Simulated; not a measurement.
Cm89+, 7 electrons, occupied as [He] 2s2 2p3.

Calculated with a radial shooting solver on a logarithmic mesh with Libxc functionals: Dirac Kohn-Sham, BLYP, spin-unpolarised, spherical densities, finite nucleus; open shells fill j = l - 1/2 first; Fermi nuclear charge, rms radius 5.8153 fm.

Energy parts (hartree):
| part | energy |
|---|---|
| total | -16981.3037 |
| kinetic | 23634.8261 |
| electron-nucleus | -41131.6348 |
| Hartree | 668.9370 |
| exchange-correlation | -153.4320 |

Orbitals (lengths in bohr, moments of r in powers of bohr; r(max) is where P^2 peaks):
orbital,occ.,eigenvalue (hartree),r(max)
1s1/2,2,-5129.839,0.007504
2s1/2,2,-1267.249,0.04482
2p1/2,2,-1248.709,0.03141
2p3/2,1,-1063.580,0.04053

The highest occupied level is 2p3/2 at -28941 eV. For comparison, the ionisation energy in NIST's Atomic Spectra Database is 29100 eV (theoretical). In exact Kohn-Sham theory the highest level is minus the ionisation energy, but local and semilocal functionals leave it too shallow, through self-interaction and a potential that decays too fast; potentials with the right tail come closer. The electron density at the nucleus is 8.304e+06 e/bohr^3. The density falls to 0.001 e/bohr^3 at r = 0.23 bohr. Summed over all electrons, <r^2> = 0.01448 bohr^2, which gives a Langevin (diamagnetic) susceptibility term of -0.0115 x 10^-6 cm^3/mol.

Beside tabulated values, note that spin-unpolarised runs miss the spin-polarisation part of the exchange energy of open shells.

The run behind this took 0.05 s of wall time on one thread (processor not recorded).
